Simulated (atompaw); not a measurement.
**Building the PAW (atompaw) potential for Os (PBE, scalar-relativistic).**

```
Element                 : Os (Z = 76)
Generator               : atompaw 4.2.0.5
Type                    : PAW
Functional              : PBE
Relativity              : scalar-relativistic
Frozen core             : [Kr] 4d10 4f14
Valence charge          : 16
Reference configuration : 5s2 5p6 5d5 6s0 6p0 (charge +3)
Partial waves           : 5s (bound): rc 1.65 bohr; 6s (bound, empty): rc 2.15 bohr; 5p (bound): rc 1.65 bohr; 6p (bound, empty): rc 1.85 bohr; 5d (bound): rc 2.15 bohr; 5d channel at -0.6 Ry: rc 2.15 bohr
Local potential         : vpsmatchnc scheme with l = 3 at 0 Ry, radius 1.65 bohr
Core correction         : smooth core density matched at 2.00 bohr
Augmentation charge     : sinc compensation charge, radius 1.75 bohr; PAW radius 2.15 bohr; waves and projectors: custom polynom2 7 10 vanderbiltortho
```

Results:

| Item | Value |
| --- | --- |
| Cutoffs needed | 25 Ry and 120 Ry (the cutoffs (Ry, on a coarse ladder) from which the occupation-weighted sum of valence levels, in a spherical-Bessel basis at the reference potential, stays within 10 and 1 mRy of its value at 400 Ry) |
| Ghost test | ghost state, extra bound levels that the all-electron valence spectrum of the same l lacks: s at -84.3 eV; a true bound ghost makes a file unfit for plane-wave use (spherical-Bessel basis up to 400 Ry, 20 bohr box) |
| Lowest eigenvalue of the overlap operator | 0.47 (s channel) |
| Overlap eigenvalues printed by atompaw (projector basis) | 0.358, 0.809, 1.99, 90.5, 362, 1.22e+03 |
| Share of each valence orbital outside the PAW sphere | 5s 0 %, 6s 65 %, 5p 2 %, 6p 83 %, 5d 17 % |

Generation and tests took about 19 s on one core of a shared server CPU.
